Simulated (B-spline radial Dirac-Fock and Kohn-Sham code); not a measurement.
**Rn: non-radiative channels of the K vacancy**

System: atomic radon in the configuration 1s2 2s2 2p6 3s2 3p6 3d10 4s2 4p6 4d10 4f14 5s2 5p6 5d10 6s2 6p6.

Input of the calculation (task.json; shells as n, l, electrons):

```json
{"items": [{
  "Z": 86,
  "q": 0,
  "cfg": [[1, 0, 2], [2, 0, 2], [2, 1, 6], [3, 0, 2], [3, 1, 6], [3, 2, 10], [4, 0, 2], [4, 1, 6], [4, 2, 10], [4, 3, 14], [5, 0, 2], [5, 1, 6], [5, 2, 10], [6, 0, 2], [6, 1, 6]],
  "A": 222,
  "rrms": 5.6915,
  "do": ["binding", "quiet", "decay"],
  "holes": ["K", "L1", "L2", "L3", "M1", "M2", "M3", "M4", "M5", "N1", "N2", "N3", "N4", "N5", "N6", "N7"]
}]}
```

Command: `python xray_run.py task.json out`

The computed values come from a B-spline atomic structure program: a relativistic independent-particle model: LDA orbitals of the hole state, radiative multipoles to third order, Auger rates from the Coulomb interaction with a continuum orbital, Dirac-Fock energies. Kinetic energies are configuration averages from the vacuum level; the two-hole energies are estimated from single-hole states. The rates lack the Breit term, which in heavy atoms raises K-L1L1 and K-L1L2.

```tsv
transition	kinetic energy (eV)	width (meV)	share (%)
K-L1L1	61999.4	169	9.1
K-L1L2	62730.4	257	13.8
K-L2L2	63366.7	20.4	1.1
K-L1L3	65477.4	170	9.2
K-L2L3	66144.1	382	20.6
K-L3L3	68886.4	134	7.2
K-L1M1	75744.1	68.5	3.7
K-L1M2	76053.8	59.1	3.2
K-L2M1	76458.6	42.0	2.3
K-L1M3	76688.2	40.7	2.2
K-L2M3	77406.7	76.9	4.1
K-L3M1	79181.6	27.0	1.5
K-L1N1	79186.3	17.7	1.0
K-L3M2	79495.4	67.9	3.7
K-L3M3	80133.7	54.5	2.9
K-L2N3	80212.9	18.8	1.0
```

The listed channels hold 87 % of the non-radiative rate. Summed by principal shells, of 1.85 eV in all: KLL 61.0 %, KLM 26.2 %, KLN 6.6 %, KMM 2.7 %, KLO 1.4 %, KMN 1.3 %.
